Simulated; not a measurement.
Neutral radium inside a hard spherical wall (all orbitals vanish at R), configuration held at [Rn] 7s2 and not refilled when levels cross. Calculated with a radial shooting solver on a logarithmic mesh with Libxc functionals: scalar-relativistic Kohn-Sham, PBEsol, spin-polarised, spherical densities, point nucleus. Eigenvalues in eV for spin up, with the zero of energy where the potential of the charges vanishes at infinity; a dash marks a level that is unbound or too diffuse for the functional's potential to be trusted. A positive occupied level is held by the wall or, in an anion where self-interaction has pushed it up, behind a barrier. The pressure on the wall is -dE/dV.

R (bohr)  E (hartree)  kinetic (hartree)    e(5d)    e(6s)    e(6p)   e(7s)  e(6d, empty)  e(7p, empty)  pressure (GPa)
free      -24968.0057          28887.038  -69.182  -35.029  -16.604  -3.307        -1.327        -0.989               0
20        -24968.0057          28887.038  -69.182  -35.029  -16.604  -3.307        -1.327        -0.987        < 0.0001
12        -24968.0048          28887.047  -69.111  -34.959  -16.536  -3.254        -1.257        -0.790          0.0136
10        -24968.0002          28887.084  -68.892  -34.745  -16.330  -3.075        -1.055        -0.361           0.114
8         -24967.9743          28887.237  -68.195  -34.070  -15.691  -2.369        -0.381         1.050           0.988
4         -24966.4853          28893.605  -57.653  -25.134   -7.041  18.884        12.667        32.624             280
3.5       -24965.0551          28899.245  -51.616  -20.217   -1.472  34.660        21.366        52.941             786
3         -24961.8415          28911.071  -41.878  -11.455    9.364  65.049        37.961        90.056            2490

Timing: 8 timed runs behind this needed 0.34 to 0.42 s of wall time each (median 0.39 s), on one thread (processor not recorded).
